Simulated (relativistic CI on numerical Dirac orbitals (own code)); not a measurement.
# Mt⁴⁺ (6d5) in a crystal field

Calculated by Dirac-Coulomb-Breit CI, orbitals from a KLI potential per configuration, a model potential for QED, valence Slater integrals scaled by 0.75, one configuration in a parametric crystal field (own radial code).

Field parameters in Wybourne normalisation: Td as Oh with Dq negative (B⁴₀ = 21Dq, B⁴₄ = √(5/14) B⁴₀). The field is a parameter set, without covalency.

S is read from ⟨S²⟩ = S(S + 1).

Levels (cm⁻¹, degeneracy): 0 (4), 3864 (2), 13009 (4), 17368 (2), 19151 (2), 20311 (4), 21900 (4), 22022 (2), 22627 (2), 24385 (4), 25129 (4), 25679 (2).

**Question.** Which field gives this pattern?
A. Td, 10Dq = -14350 cm⁻¹
B. Td, 10Dq = -11000 cm⁻¹
C. Td, 10Dq = -4200 cm⁻¹
D. Td, 10Dq = -7600 cm⁻¹

**Answer.** A. Td, 10Dq = -14350 cm⁻¹, ground level with S = 1.34.
